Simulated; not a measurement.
Q: Species: Fl XLI. Configuration: [Kr] 4d10 4f14 5s2 5p(1/2: 2, 3/2: 3) 5d(3/2: 4, 5/2: 3) (not the ground configuration). Calculated with a radial shooting solver on a logarithmic mesh with Libxc functionals: Dirac Kohn-Sham, BLYP, spin-unpolarised, spherical densities, finite nucleus; Fermi nuclear charge, rms radius 6.1 fm (estimated from 0.836 A^(1/3) + 0.57 fm). Some entries of the table are withheld. Estimate them.

| orbital | occ. | eigenvalue (hartree) | <r^2> (bohr^2) |
|---|---|---|---|
| 1s1/2 | 2 | -7434.741 | 0.0001322 |
| 2s1/2 | 2 | -1564.049 | 0.001869 |
| 2p1/2 | 2 | -1529.190 | (1) |
| 2p3/2 | 4 | -1087.561 | (2) |
| 3s1/2 | 2 | -457.1840 | (3) |
| 3p1/2 | 2 | (4) | (5) |
| 3p3/2 | 4 | (6) | (7) |
| 3d3/2 | 4 | -303.2889 | (8) |
| 3d5/2 | 6 | -285.3625 | (9) |
| 4s1/2 | 2 | -165.6703 | 0.05518 |
| 4p1/2 | 2 | -156.7706 | (10) |
| 4p3/2 | 4 | -125.4926 | (11) |
| 4d3/2 | 4 | -111.5020 | 0.07158 |
| 4d5/2 | 6 | -106.4949 | 0.07788 |
| 4f5/2 | 6 | -88.32964 | 0.06513 |
| 4f7/2 | 8 | -86.81897 | 0.06780 |
| 5s1/2 | 2 | -76.23512 | 0.1973 |
| 5p1/2 | 2 | -72.07347 | 0.2007 |
| 5p3/2 | 3 | -61.70409 | 0.2683 |
| 5d3/2 | 4 | -55.35839 | 0.2807 |
| 5d5/2 | 3 | -53.69899 | 0.2989 |

A: 
(1) 2p1/2 <r^2> (bohr^2): 0.001187
(2) 2p3/2 <r^2> (bohr^2): 0.002334
(3) 3s1/2 <r^2> (bohr^2): 0.01240
(4) 3p1/2 eigenvalue (hartree): -439.3408
(5) 3p1/2 <r^2> (bohr^2): 0.01075
(6) 3p3/2 eigenvalue (hartree): -331.9811
(7) 3p3/2 <r^2> (bohr^2): 0.01668
(8) 3d3/2 <r^2> (bohr^2): 0.01217
(9) 3d5/2 <r^2> (bohr^2): 0.01366
(10) 4p1/2 <r^2> (bohr^2): 0.05317
(11) 4p3/2 <r^2> (bohr^2): 0.07618

Run time: the calculation behind this took 0.19 s on one thread (processor not recorded).
